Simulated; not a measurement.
Question: The mean radii <r> (bohr) of the occupied orbitals of an atom or ion are listed with their occupations. Calculated with a radial shooting solver on a logarithmic mesh with Libxc functionals: scalar-relativistic Kohn-Sham, LB94 model potential, spin-polarised, spherical densities, finite nucleus; Fermi nuclear charge, rms radius of each element as measured or else 0.836 A^(1/3) + 0.57 fm.

orbital  occ.      <r>
1s down     1  0.01321
1s up       1  0.01321
2s up       1  0.05540
2s down     1  0.05540
2p up       3  0.05190
2p down     3  0.05189
3s up       1   0.1420
3s down     1   0.1420
3p up       3   0.1461
3p down     3   0.1461
3d up       5   0.1327
3d down     5   0.1328
4s up       1   0.2901
4s down     1   0.2900
4p up       3   0.3063
4p down     3   0.3063
4d up       5   0.3059
4d down     3   0.3057

Name the element and its charge. Open shells, if any, are filled with parallel spins first.

Answer: Z = 94, plutonium, charge +50: Pu50+ in [Kr] 4d8. The 1s radius gives Z: for a bare nucleus <r> = (2 gamma + 1)/(2Z) with gamma = sqrt(1 - (Z/c)^2), 0.01306 bohr for Z = 94, and screening makes it slightly larger (0.01321 here). The occupations add up to 44, and the charge is Z minus that.

Time and hardware: the calculation behind this needed 0.39 s (wall time) on one thread (processor not recorded).
